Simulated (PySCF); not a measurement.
This PySCF input asks for the NMR shieldings of `[AsH]1[Ge@H]([CH3])[CH2]CCC1`, C5H13AsGe; the geometry comes from GFN2-xTB.

```python
import basis_set_exchange as bse
import numpy as np
from pyscf import gto, dft
from pyscf.prop import nmr

atoms = """
C     2.520162    0.680492   -0.723910
Ge    1.395941   -0.100464    0.716816
C     0.216185   -1.502117   -0.073176
C    -0.941250   -0.893035   -0.857567
C    -1.907566   -0.077239    0.002554
C    -1.434980    1.332545    0.351863
As   -0.032038    1.530053    1.763005
H     3.250711    1.370513   -0.310136
H     3.053235   -0.094283   -1.266693
H     1.906032    1.229570   -1.434035
H     2.360892   -0.817538    1.664786
H     0.799073   -2.145503   -0.733804
H    -0.179919   -2.137748    0.721515
H    -0.548041   -0.256663   -1.656256
H    -1.506608   -1.699034   -1.337420
H    -2.125597   -0.631886    0.921159
H    -2.849312    0.015119   -0.548867
H    -2.300289    1.914359    0.689322
H    -1.064644    1.830069   -0.550711
H    -0.617135    0.463468    2.658518
"""
names = dict.fromkeys(["C", "Ge", "As", "H"], "pcSseg-1")
basis = {el: gto.basis.parse(bse.get_basis(n, elements=[el], fmt="nwchem")) for el, n in names.items()}
mol = gto.M(atom=atoms, basis=basis, charge=0, verbose=0)
mf = dft.RKS(mol, xc="PBE0")
mf.grids.level = 2
mf.grids.alignment = dft.numint.BLKSIZE   # the property module wants whole blocks of grid points
mf.conv_tol = 1e-9
mf.kernel()

calc = nmr.RKS(mf)   # GIAO
C = mf.mo_coeff
Co = C[:, mf.mo_occ > 0]
resp = mf.gen_response(singlet=True, hermi=2)
def vind(x):   # induced exchange potential for any number of trial vectors
    d = np.einsum("pi,xij,qj->xpq", C, 2 * x.reshape(-1, C.shape[1], Co.shape[1]), Co, optimize=True)
    return np.einsum("xpq,pi,qj->xij", resp(d - d.transpose(0, 2, 1)), C, Co, optimize=True).ravel()
mo1, _ = nmr.rhf.solve_mo1(calc, with_cphf=vind)
sigma = calc.kernel(mo1)
for i, s in enumerate(sigma):   # ppm
    w = np.linalg.eigvalsh((s + s.T) / 2)
    print("%2d %-2s iso %8.1f  s11 %8.1f  s22 %8.1f  s33 %8.1f" % (i, mol.atom_pure_symbol(i), w.mean(), *w))
```

Q: What does it print?

A: 
```
 0 C  iso    190.6  s11    178.5  s22    193.5  s33    199.7
 1 Ge iso   1428.7  s11   1336.5  s22   1456.5  s33   1493.1
 2 C  iso    164.1  s11    157.4  s22    165.3  s33    169.5
 3 C  iso    155.6  s11    145.9  s22    154.8  s33    166.0
 4 C  iso    148.3  s11    136.2  s22    151.0  s33    157.7
 5 C  iso    164.8  s11    149.5  s22    163.0  s33    181.9
 6 As iso   1676.8  s11   1432.8  s22   1655.8  s33   1941.9
 7 H  iso     31.3  s11     25.7  s22     28.1  s33     40.0
 8 H  iso     31.4  s11     25.9  s22     28.0  s33     40.5
 9 H  iso     31.0  s11     25.4  s22     29.9  s33     37.8
10 H  iso     27.2  s11     20.5  s22     21.8  s33     39.3
11 H  iso     30.5  s11     25.4  s22     28.0  s33     37.9
12 H  iso     30.6  s11     26.8  s22     28.1  s33     36.8
13 H  iso     30.1  s11     27.0  s22     29.0  s33     34.4
14 H  iso     29.5  s11     23.1  s22     27.8  s33     37.5
15 H  iso     30.3  s11     27.2  s22     28.8  s33     34.7
16 H  iso     29.4  s11     23.3  s22     27.9  s33     36.9
17 H  iso     29.6  s11     22.7  s22     28.2  s33     38.0
18 H  iso     30.5  s11     27.2  s22     27.8  s33     36.5
19 H  iso     28.9  s11     23.6  s22     24.2  s33     38.8
```

These numbers come from an equivalent density-fitted implementation of the same equations, which agrees with the script to about 0.01 ppm for H and up to a few tenths of a ppm for heavy atoms, so last digits may differ.

Relativistic effects, spin–orbit coupling among them, are left out; they matter for As, Ge and for the light atoms bonded to it.

Size and cost of the density-fitted run: 232 basis functions, 3.1 min wall time on 1 thread of an Intel Xeon, shared host; peak memory 1.1 GiB.
